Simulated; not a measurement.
Input (BLYP/def2-TZVPD):

Input:
```yaml
crystal:
  periodic: [false, false, false]
  atoms:
    - {symbol: O, position_ang: [-2.09899083, 0.33409153, 0.37067787]}
    - {symbol: C, position_ang: [-0.97246418, 0.15478488, 0.17173536]}
    - {symbol: B, position_ang: [0.48534028, -0.07725049, -0.08571019]}
    - {symbol: F, position_ang: [1.22605821, 0.90572018, -0.58752276]}
    - {symbol: F, position_ang: [1.01838738, -1.26296341, 0.19115785]}
basis:
  gaussian:
    orbitals: def2-TZVPD
hamiltonian:
  xc: {name: BLYP}
magnetization: {spin_polarized: true, initial_magnetization: 1}
output: {forces: true}
```

End of the output:

```
mean field evaluation 2: about -9182.8504 eV, gradient 7.3e1 eV
mean field evaluation 4: about -9198.7865 eV, gradient 5.7e0 eV
mean field evaluation 8: about -9198.8799 eV, gradient 1.4e-1 eV
mean field evaluation 16: about -9198.8748 eV, gradient 4.7e-4 eV
mean field evaluation 32: about -9197.8792 eV, gradient 9.5e0 eV
mean field -9198.87484729 eV, -338.0524154166 hartree, gradient 2.8e-5 eV, S^2 0.751287; 4 other end points of the search recorded, 0 dependent functions left out
the calculation of the forces begins
reference -9198.87520496 eV, -338.0524285608 hartree; 19, 18 occupied and 175, 176 virtual orbitals, 917 factors
Total energy: -9198.87520496 eV, -338.0524285608 hartree
Atom 0 at    -2.098991     0.334092     0.370678 Å, force    -1.242163     0.197712     0.219364 eV/Å
Atom 1 at    -0.972464     0.154785     0.171735 Å, force     0.968063    -0.154084    -0.170958 eV/Å
Atom 2 at     0.485340    -0.077250    -0.085710 Å, force    -0.402661     0.064091     0.071109 eV/Å
Atom 3 at     1.226058     0.905720    -0.587523 Å, force     0.395896     0.546780    -0.275421 eV/Å
Atom 4 at     1.018387    -1.262963     0.191158 Å, force     0.280863    -0.654498     0.155906 eV/Å
Dipole moment:    -0.107500     0.017111     0.018984 e Å
```

It need not be the lowest isomer of its formula.
